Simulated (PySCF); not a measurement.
## Two-component Hartree-Fock for Bh⁷³⁺ (bohrium, charge +73)

Start: [Ar] 3d10 4s2 4p4; 4p1/2 filled at m_j = -1/2, +1/2; 4p3/2 filled at m_j = +1/2, +3/2. Calculated with PySCF 2.14 in an even-tempered Gaussian basis (15 s from 16 bohr⁻², ratio 2.8; 14 p from 20 bohr⁻², ratio 2.8; 9 d from 36 bohr⁻², ratio 2.8; 4 f from 84 bohr⁻², ratio 3): generalised Hartree-Fock with the X2C-1e Hamiltonian and a Gaussian nucleus; spin-orbit coupling (SO) screened by Boettger's factors.

```json
{"spinor shell": "1s1/2", "electrons": "2", "ε, screened SO (eV)": "-174911.2", "weight of nominal j (screened SO)": "1.000", "rms radius, screened SO (bohr)": "0.0118"}
{"spinor shell": "2s1/2", "electrons": "2", "ε, screened SO (eV)": "-38949.7", "weight of nominal j (screened SO)": "1.000", "rms radius, screened SO (bohr)": "0.0483"}
{"spinor shell": "2p1/2", "electrons": "2", "ε, screened SO (eV)": "-37929.8", "weight of nominal j (screened SO)": "1.000", "rms radius, screened SO (bohr)": "0.0397"}
{"spinor shell": "2p3/2", "electrons": "4", "ε, screened SO (eV)": "-29535.4", "weight of nominal j (screened SO)": "1.000", "rms radius, screened SO (bohr)": "0.0514"}
{"spinor shell": "3s1/2", "electrons": "2", "ε, screened SO (eV)": "-13803.5", "weight of nominal j (screened SO)": "1.000", "rms radius, screened SO (bohr)": "0.123"}
{"spinor shell": "3p1/2", "electrons": "2", "ε, screened SO (eV)": "-13354.2", "weight of nominal j (screened SO)": "1.000", "rms radius, screened SO (bohr)": "0.116"}
{"spinor shell": "3p3/2", "electrons": "4", "ε, screened SO (eV)": "-11244.2", "weight of nominal j (screened SO)": "1.000", "rms radius, screened SO (bohr)": "0.137"}
{"spinor shell": "3d3/2", "electrons": "4", "ε, screened SO (eV)": "-10594.0", "weight of nominal j (screened SO)": "1.000", "rms radius, screened SO (bohr)": "0.117"}
{"spinor shell": "3d5/2", "electrons": "6", "ε, screened SO (eV)": "-10205.5", "weight of nominal j (screened SO)": "1.000", "rms radius, screened SO (bohr)": "0.122"}
{"spinor shell": "4s1/2", "electrons": "2", "ε, screened SO (eV)": "-6624.5", "weight of nominal j (screened SO)": "1.000", "rms radius, screened SO (bohr)": "0.257"}
{"spinor shell": "4p1/2", "electrons": "2", "ε, screened SO (eV)": "-6436.7", "weight of nominal j (screened SO)": "1.000", "rms radius, screened SO (bohr)": "0.248"}
{"spinor shell": "4p3/2", "electrons": "2", "ε, screened SO (eV)": "-5725.6", "weight of nominal j (screened SO)": "1.000", "rms radius, screened SO (bohr)": "0.273"}
```

```json
{"quantity": "E (hartree)", "screened SO": "-36709.95380"}
{"quantity": "M_J", "screened SO": "2"}
{"quantity": "⟨J²⟩", "screened SO": "6.001"}
{"quantity": "⟨L²⟩", "screened SO": "3.633"}
{"quantity": "⟨S²⟩", "screened SO": "1.673"}
```

Each row is a mean over spinors that exchange with the open shell spreads, by up to 27.613 eV (4s1/2).

Breit and QED terms are absent; they matter most for the inner s and p1/2 levels.

Densities and radii are taken from the X2C orbitals without a picture-change correction, which distorts them close to the nucleus.

The PySCF run behind this took 18 s of wall time on one thread of Arm Neoverse V1. The host was shared, so the time is rough. Work shared with other runs, such as the integrals, isn't counted.
